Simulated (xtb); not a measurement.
CHO2, charge +1, triplet, geometry from GFN2-xTB of the parent state (a state made from the parent by changing its charge; the spin is typed, not shown lowest); GFN2-xTB (xtb).

Here is a job for xtb.
```
$ xtb mol.xyz --gfn 2 --chrg 1 --uhf 2 --json

# file mol.xyz
4

O      1.15623491    -0.01312691     0.00983414
C     -0.02457140     0.19152173     0.00045866
O     -1.11548103    -0.30452915    -0.01059486
H     -0.17860263     1.39211811     0.00333384
```

It wrote (shortened):

```
   ID    Z sym.   atoms
    1    8 O      1, 3
    2    6 C      2
    3    1 H      4

           -------------------------------------------------
          |                Calculation Setup                |
           -------------------------------------------------

           -------------------------------------------------
          |                 G F N 2 - x T B                 |
           -------------------------------------------------

          ...................................................
          :                      SETUP                      :
          :.................................................:
          :  # basis functions                  13          :
          :  # atomic orbitals                  13          :
          :  # shells                            7          :
          :  # electrons                        16          :
          :  max. iterations                   250          :
          :  Hamiltonian                  GFN2-xTB          :
          :  restarted?                      false          :
          :  GBSA solvation                  false          :
          :  PC potential                    false          :
          :  electronic temp.          300.0000000     K    :
          :  accuracy                    1.0000000          :
          :  -> integral cutoff          0.2500000E+02      :
          :  -> integral neglect         0.1000000E-07      :
          :  -> SCF convergence          0.1000000E-05 Eh   :
          :  -> wf. convergence          0.1000000E-03 e    :
          :  Broyden damping             0.4000000          :
          :  net charge                          1          :
          :  unpaired electrons                  2          :
          ...................................................

 iter      E             dE          RMSdq      gap      omega  full diag
   1    -10.1044857 -0.101045E+02  0.525E+00    4.37       0.0  T
   2    -10.1086495 -0.416378E-02  0.335E+00    4.66       1.0  T
   3    -10.1081428  0.506643E-03  0.723E-01    4.53       1.0  T
   4    -10.1091503 -0.100743E-02  0.108E-01    4.61       1.0  T
   5    -10.1091548 -0.448610E-05  0.225E-02    4.59       2.2  T
   6    -10.1091550 -0.237160E-06  0.646E-03    4.59       7.7  T
   7    -10.1091550 -0.427031E-07  0.122E-03    4.59      40.9  T
   8    -10.1091550 -0.388550E-09  0.199E-04    4.59     250.7  T
   9    -10.1091550 -0.242952E-10  0.943E-05    4.59     530.2  T

   *** convergence criteria satisfied after 9 iterations ***

 transition dipole moment (au) for excitation:           8           9
     X       Y       Z
   1.2302   0.1578   0.0111  total (au/Debye):    1.240   3.153
 dE (eV)             :    2.674
 oscillator strength :  0.14252E+00

         :::::::::::::::::::::::::::::::::::::::::::::::::::::
         ::                     SUMMARY                     ::
         :::::::::::::::::::::::::::::::::::::::::::::::::::::
         :: total energy             -10.022910102265 Eh    ::
         :: gradient norm              0.048872492704 Eh/a0 ::
         :: HOMO-LUMO gap              4.590221881814 eV    ::
         ::.................................................::
         :: SCC energy               -10.109155035100 Eh    ::
         :: -> isotropic ES            0.181653222455 Eh    ::
         :: -> anisotropic ES         -0.001504229503 Eh    ::
         :: -> anisotropic XC         -0.001381259600 Eh    ::
         :: -> dispersion             -0.000672733334 Eh    ::
         :: repulsion energy           0.086244932835 Eh    ::
         :: add. restraining           0.000000000000 Eh    ::
         :: total charge               1.000000000000 e     ::
         :::::::::::::::::::::::::::::::::::::::::::::::::::::

           -------------------------------------------------
          |                Property Printout                |
           -------------------------------------------------

    * Orbital Energies and Occupations

         #    Occupation            Energy/Eh            Energy/eV
      -------------------------------------------------------------
         1        2.0000           -1.1331113             -30.8335
         2        2.0000           -1.1087358             -30.1702
         3        2.0000           -0.9974093             -27.1409
         4        2.0000           -0.9768367             -26.5811
         5        2.0000           -0.9640735             -26.2338
         6        2.0000           -0.9202802             -25.0421
         7        1.9850           -0.8556752             -23.2841
         8        1.0150           -0.8477251             -23.0678
         9        1.0000           -0.7494597             -20.3938 (HOMO)
        10                         -0.5807721             -15.8036 (LUMO)
        11                         -0.2849286              -7.7533
        12                         -0.0188296              -0.5124
        13                          0.5172719              14.0757
      -------------------------------------------------------------
                  HL-Gap            0.1686876 Eh            4.5902 eV
             Fermi-level           -0.7584080 Eh          -20.6373 eV

     #   Z          covCN         q      C6AA      α(0)
     1   8 O        0.856     0.119    13.608     4.946
     2   6 C        2.591     0.403    20.230     7.355
     3   8 O        0.856     0.119    13.608     4.946
     4   1 H        0.880     0.358     0.561     1.173

 Mol. C6AA /au·bohr⁶  :        158.170056
 Mol. C8AA /au·bohr⁸  :       3564.869847
 Mol. α(0) /au        :         18.418959

Wiberg/Mayer (AO) data.
largest (>0.10) Wiberg bond orders for each atom

 ---------------------------------------------------------------------------
     #   Z sym  total        # sym  WBO       # sym  WBO       # sym  WBO
 ---------------------------------------------------------------------------
     1   8 O    2.158 --     2 C    1.684     3 O    0.382
     2   6 C    3.922 --     3 O    1.684     1 O    1.684     4 H    0.554
     3   8 O    2.158 --     2 C    1.684     1 O    0.382
     4   1 H    0.737 --     2 C    0.554
 ---------------------------------------------------------------------------

Topologies differ in total number of bonds
Writing topology from bond orders to xtbtopo.mol

molecular dipole:
                 x           y           z       tot (Debye)
 q only:       -0.130       1.017       0.002
   full:       -0.144       1.120       0.003       2.871
molecular quadrupole (traceless):
                xx          xy          yy          xz          yz          zz
 q only:       -0.144      -0.280       2.001       0.014       0.011      -1.858
  q+dip:       -1.435      -0.573       2.956      -0.001       0.011      -1.521
   full:       -2.223      -0.718       3.279      -0.012       0.009      -1.057

           -------------------------------------------------
          | TOTAL ENERGY              -10.022910102265 Eh   |
          | GRADIENT NORM               0.048872492704 Eh/α |
          | HOMO-LUMO GAP               4.590221881814 eV   |
           -------------------------------------------------

normal termination of xtb
```
